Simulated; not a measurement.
Consider the substitution at a C–Sn bond: `[CH3][SnH]([OH])[OH]` + `CNB[SiH3]` → `CN(C)B[SiH3]` + `[OH][SnH2][OH]`.

Calculated with an electronic-structure code (gas phase, PBE0-D4/def2-TZVP geometries, no zero-point term in ΔE). CBS: MP2 limit from def2 TZ/QZ plus the TZ coupled-cluster correction, frozen cores. DFT in def2-TZVPP. def2 core potentials past Kr. For Sn outer-core shells are correlated without core-valence functions, which leaves a few kJ/mol of doubt a bond. One conformer a species, not always the lowest.

| species | ωB97M-V energy (Eh) |
| --- | --- |
| `[CH3][SnH]([OH])[OH]` | -406.46192 |
| `CNB[SiH3]` | -411.98937 |
| `CN(C)B[SiH3]` | -451.28462 |
| `[OH][SnH2][OH]` | -367.14318 |

Q: Work out ΔE.

A: ΔE = (-451.28462) + (-367.14318) − (-406.46192) − (-411.98937) = 0.02349 Eh = +0.64 eV. CCSD(T)/CBS gives +0.69 eV.

Largest T1 diagnostic among the species: 0.014.

The D4 term adds −0.05 eV with B3LYP and −0.03 eV with PBE0; it sums over pairs of atoms, weighted by their polarisabilities, and B3LYP, whose exchange is more repulsive, gets the larger term.

B3LYP here is the variant with VWN-RPA as its local correlation; programs differ in this.

Wall times of runs on species here (7 to 15 atoms): PBE0-D4/def2-TZVPP single point (4 runs), 1.1 to 4.3 s each; CCSD(T)/def2-TZVPP single point (4 runs), 28 s to 9.9 min each. They ran on 2 to 4 threads of various Arm Neoverse and Intel Xeon processors (where recorded). Some hosts were shared, so the times are rough. The program was a development build.
